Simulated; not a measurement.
## A geometry optimisation of CH3BClIn with B3LYP-D3(BJ)/def2-SVP

The starting geometry of this gas-phase singlet was optimised with GFN2-xTB.

```json
{"atom": "C", "x (Å)": "-1.2373", "y (Å)": "1.5058", "z (Å)": "1.3164"}
{"atom": "B", "x (Å)": "-2.5059", "y (Å)": "0.7948", "z (Å)": "1.9458"}
{"atom": "Cl", "x (Å)": "-2.6891", "y (Å)": "-0.8648", "z (Å)": "1.2561"}
{"atom": "In", "x (Å)": "-4.5200", "y (Å)": "-0.1574", "z (Å)": "3.0551"}
{"atom": "H", "x (Å)": "-0.3327", "y (Å)": "0.9614", "z (Å)": "1.5985"}
{"atom": "H", "x (Å)": "-1.0956", "y (Å)": "2.5430", "z (Å)": "1.6211"}
{"atom": "H", "x (Å)": "-1.2720", "y (Å)": "1.4854", "z (Å)": "0.2242"}
```

Problem. Where would you expect an optimisation with B3LYP-D3(BJ)/def2-SVP to take it?

Solution. A bond breaks, leaving `C[B](Cl)[In]`. Contacts that open: Cl3–In4 (2.66 → 3.36 Å).

The energy falls by 0.38 eV over 19 steps:

| step | E − E(last) (eV) |
| --- | --- |
| 1 | 0.376 |
| 3 | 0.026 |
| 5 | 0.010 |
| 7 | 0.006 |
| 9 | 0.005 |
| 11 | 0.003 |
| 13 | 0.001 |
| 15 | 0.000 |
| 17 | 0.000 |
| 19 | 0.000 |

Final geometry (Å):

```tsv
atom	x (Å)	y (Å)	z (Å)
C	-1.3117	1.4565	1.3213
B	-2.4859	0.5080	1.7285
Cl	-2.6745	-1.0001	0.7430
In	-4.2397	0.2729	3.4318
H	-0.4484	1.1421	1.9445
H	-1.4991	2.5109	1.5802
H	-0.9933	1.3780	0.2677
```

Frequencies at the end are all real (lowest 58 cm⁻¹). Atoms past krypton carry core potentials, without spin–orbit terms. Run with an electronic-structure code, 78 s on 1 thread of Arm Neoverse V1 (shared host).
